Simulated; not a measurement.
U, configuration [Rn] 5f4 6d1 7s1 (not the ground configuration).

Method: Dirac Kohn-Sham, PBEsol, spin-unpolarised, spherical densities, point nucleus; open shells are shared between the two j in proportion to 2j + 1; computed with a radial shooting solver on a logarithmic mesh with Libxc functionals.

Energy parts (eV):
total: -763983.73
kinetic: 937551.97
electron-nucleus: -1974023.84
Hartree: 285329.57
exchange-correlation: -12841.43

Orbitals (lengths in bohr, moments of r in powers of bohr; r(90%) holds 90 % of the orbital's charge):
orbital     occ.  eigenvalue (eV)  r(90%)       <r^4>      <r>
1s1/2          2        -115794.4  0.0253   1.955e-07  0.01364
2s1/2          2        -21621.76  0.0894  0.00002655  0.05650
2p1/2          2        -20844.85  0.0775  0.00001521  0.04577
2p3/2          4        -17016.94  0.0910  0.00002873  0.05600
3s1/2          2        -5454.126   0.217   0.0009450   0.1471
3p1/2          2        -5102.058   0.209   0.0008024   0.1383
3p3/2          4        -4220.083   0.235    0.001276   0.1567
3d3/2          4        -3664.390   0.210   0.0008075   0.1351
3d5/2          6        -3485.509   0.217   0.0009220   0.1405
4s1/2          2        -1386.035   0.458     0.01921   0.3200
4p1/2          2        -1227.686   0.462     0.01959   0.3184
4p3/2          4        -997.6716   0.513     0.02989   0.3550
4d3/2          4        -746.0111   0.521     0.03140   0.3517
4d5/2          6        -703.7331   0.537     0.03529   0.3627
4f5/2          6        -372.9348   0.546     0.03780   0.3521
4f7/2          8        -361.9223   0.554     0.04001   0.3575
5s1/2          2        -304.6213   0.943      0.3489   0.6677
5p1/2          2        -243.2402   0.990      0.4209   0.6950
5p3/2          4        -188.8016    1.10      0.6501   0.7747
5d3/2          4         -99.2903    1.27       1.123   0.8700
5d5/2          6         -91.2539    1.31       1.282   0.8986
5f5/2    1.71429          -0.7717    2.81       59.11    1.648
5f7/2    2.28571          -0.0413    3.18       259.1    1.820
6s1/2          2         -44.7104    2.12       8.844    1.487
6p1/2          2         -27.3228    2.42       15.06    1.675
6p3/2          4         -18.8252    2.81       27.41    1.933
6d3/2        0.4          -1.6308    5.86       552.2    3.589
6d5/2        0.6          -1.2648    6.45       819.7    3.919
7s1/2          1          -3.6841    6.31       683.1    4.280

The highest occupied level is 5f7/2 at -0.041 eV. Summed over all electrons, <r^2> = 103.8 bohr^2, which gives a Langevin (diamagnetic) susceptibility term of -82.2 x 10^-6 cm^3/mol.

Cost: the calculation behind this took 0.49 s of wall time on one thread (processor not recorded).
